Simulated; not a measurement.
Question: The mean radii <r> (bohr) of the occupied orbitals of an atom or ion are listed with their occupations. Method: scalar-relativistic Kohn-Sham, PBEsol, spin-polarised, spherical densities, finite nucleus; Fermi nuclear charge, rms radius of each element as measured or else 0.836 A^(1/3) + 0.57 fm; computed with a radial shooting solver on a logarithmic mesh with Libxc functionals.

| orbital | occ. | <r> |
|---|---|---|
| 1s down | 1 | 0.01434 |
| 1s up | 1 | 0.01434 |
| 2s up | 1 | 0.06023 |
| 2s down | 1 | 0.06023 |
| 2p up | 3 | 0.05563 |
| 2p down | 3 | 0.05563 |
| 3s up | 1 | 0.1553 |
| 3s down | 1 | 0.1553 |
| 3p up | 3 | 0.1588 |
| 3p down | 3 | 0.1588 |
| 3d up | 5 | 0.1442 |
| 3d down | 5 | 0.1442 |
| 4s up | 1 | 0.3379 |
| 4s down | 1 | 0.3379 |
| 4p up | 3 | 0.3626 |
| 4p down | 3 | 0.3626 |
| 4d up | 5 | 0.3774 |
| 4d down | 5 | 0.3774 |
| 4f up | 7 | 0.3788 |
| 4f down | 7 | 0.3788 |
| 5s up | 1 | 0.7142 |
| 5s down | 1 | 0.7142 |
| 5p up | 3 | 0.8046 |
| 5p down | 3 | 0.8047 |
| 5d up | 5 | 0.9609 |
| 5d down | 5 | 0.9608 |
| 6s up | 1 | 1.601 |
| 6s down | 1 | 1.597 |
| 6p up | 3 | 1.980 |
| 6p down | 3 | 1.971 |
| 7s up | 1 | 4.284 |
| 7s down | 1 | 4.365 |
| 6d up | 1 | 3.511 |

Name the element and its charge. Open shells, if any, are filled with parallel spins first.

Answer: Z = 89, actinium, charge 0: Ac in [Rn] 6d1 7s2. The 1s radius gives Z: for a bare nucleus <r> = (2 gamma + 1)/(2Z) with gamma = sqrt(1 - (Z/c)^2), 0.01416 bohr for Z = 89, and screening makes it slightly larger (0.01434 here). The occupations add up to 89, and the charge is Z minus that.

Cost: the calculation behind this took 0.28 s of wall time on one thread (processor not recorded).
